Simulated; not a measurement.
Input (PBE0/def2-TZVPD):

Input:
```yaml
crystal:
  periodic: [false, false, false]
  atoms:
    - {symbol: Zr, position_ang: [0.45549064, 0.30104354, -0.20346954]}
    - {symbol: O, position_ang: [-0.63069260, 1.35966071, -1.04649118]}
    - {symbol: Cl, position_ang: [-0.77494616, -1.34817808, 0.97121829]}
basis:
  gaussian:
    orbitals: def2-TZVPD
hamiltonian:
  xc: {name: PBE0}
total_charge: 1
```

End of the output:

```
integrals: 0.05 GiB planned
891 factors; their error is unknown
mean field: 0.44 GiB planned
mean field evaluation 1: about -15813.1188 eV, gradient 1.2e2 eV
mean field evaluation 2: about -15477.6790 eV, gradient 3.3e2 eV
mean field evaluation 4: about -15835.7203 eV, gradient 3.7e1 eV
mean field evaluation 8: about -15839.5480 eV, gradient 2.1e-1 eV
mean field evaluation 16: about -15839.6040 eV, gradient 1.1e-4 eV
mean field -15839.60399774 eV, -582.0947104477 hartree, gradient 1.3e-5 eV, S^2 0.000000; 0 other end points of the search recorded, 0 dependent functions left out
reference -15839.60403958 eV, -582.0947119853 hartree; 18, 18 occupied and 108, 108 virtual orbitals, 891 factors
Total energy: -15839.60403958 eV, -582.0947119853 hartree
```

This state (charge 1, singlet) is run at the relaxed geometry of the species with charge 0 and multiplicity 2.
